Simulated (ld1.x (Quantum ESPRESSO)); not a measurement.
Ranking TM potentials for astatine (At)

All share these settings but for the change named:

astatine (At), norm-conserving Troullier–Martins (Kleinman–Bylander form), made with ld1.x (Quantum ESPRESSO) 7.5 (PBE, scalar-relativistic). Core [Xe] 4f14 5d10, reference 6s2 6p5. Waves: 6p (bound): rc 2.30 bohr; 6s (bound): rc 1.65 bohr. Local part: the s channel. Core correction: none.

Cutoff: the first of the cutoffs (Ry, on a coarse ladder) from which the occupation-weighted sum of valence levels, in a spherical-Bessel basis at the reference potential, stays within 10 and 1 mRy of its value at 400 Ry; the density cutoff is not measured.

The base gives 35 Ry.

Of 10 variants that were run, those that failed, showed a ghost or another fault, or gave nearly equal values are left out.

A variant can come out equal or close to the base.

(1) Rank these variants from softest to hardest (loose cutoff).
A. functional LDA (PZ)
B. wave 6s (bound): rc 1.65 bohr becomes 6s (bound): rc 1.78 bohr
C. all radii scaled by about 1.31 (s 2.16, p 3.00 bohr)

## Answers

(1) C (25 Ry), B (30 Ry), A (35 Ry).

Run times: 4 timed runs behind this took 1.7 to 2.2 s of wall time each, on one thread (processor not recorded).
